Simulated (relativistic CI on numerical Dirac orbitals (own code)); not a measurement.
## Md²⁺ (5f13) in a crystal field

Calculated by Dirac-Coulomb-Breit CI, orbitals from a KLI potential per configuration, a model potential for QED, valence Slater integrals scaled by 0.85, one configuration in a parametric crystal field (own radial code).

Field parameters in Wybourne normalisation; cubic f-shell fields have B⁴₄ = √(5/14) B⁴₀ and B⁶₄ = −√(7/2) B⁶₀. The field is a parameter set, without covalency.

S is read from ⟨S²⟩ = S(S + 1).

Powder χT (cm³ K mol⁻¹) by Van Vleck's formula, with temperature-independent terms:

```
                                                                                                           Field   2 K   5 K  10 K  20 K  50 K  100 K  200 K  300 K
C2v, B20 = 260, B22 = 570, B40 = -1050, B42 = -120, B44 = 480, B60 = -1180, B62 = 200, B64 = -420, B66 = 90 cm⁻¹   1.5  1.51  1.53  1.57   1.7    1.9   2.18   2.34
                                D3d, B20 = -1060, B40 = 1820, B43 = -470, B60 = 730, B63 = 1100, B66 = -760 cm⁻¹  1.61  1.61  1.62  1.64  1.69   1.78   1.96   2.13
                                   D3d, B20 = 900, B40 = -440, B43 = 2500, B60 = 600, B63 = -420, B66 = -10 cm⁻¹  1.07  1.08   1.1  1.13  1.24   1.42   1.76   2.01
                                                          D3h, B20 = 650, B40 = -1250, B60 = -30, B66 = 690 cm⁻¹  1.01  1.09  1.23  1.47  1.84   2.11   2.34   2.44
                                              D4h, B20 = 3210, B40 = 3590, B44 = -840, B60 = 890, B64 = 130 cm⁻¹  1.36  1.37  1.37  1.39  1.44   1.53    1.7   1.86
                                                                                Oh, B40 = -3540, B60 = 1130 cm⁻¹  1.15  1.15  1.16  1.18  1.22   1.29   1.44   1.59
```

**Question.** For D4h, B20 = 3210, B40 = 3590, B44 = -840, B60 = 890, B64 = 130 cm⁻¹: what effective moment follows at 300 K?

**Answer.** μ_eff = √(8χT) = 3.85 μB. The LS value g√(J(J + 1)) of the free ion's ²F°7/2 level is 4.54 μB.
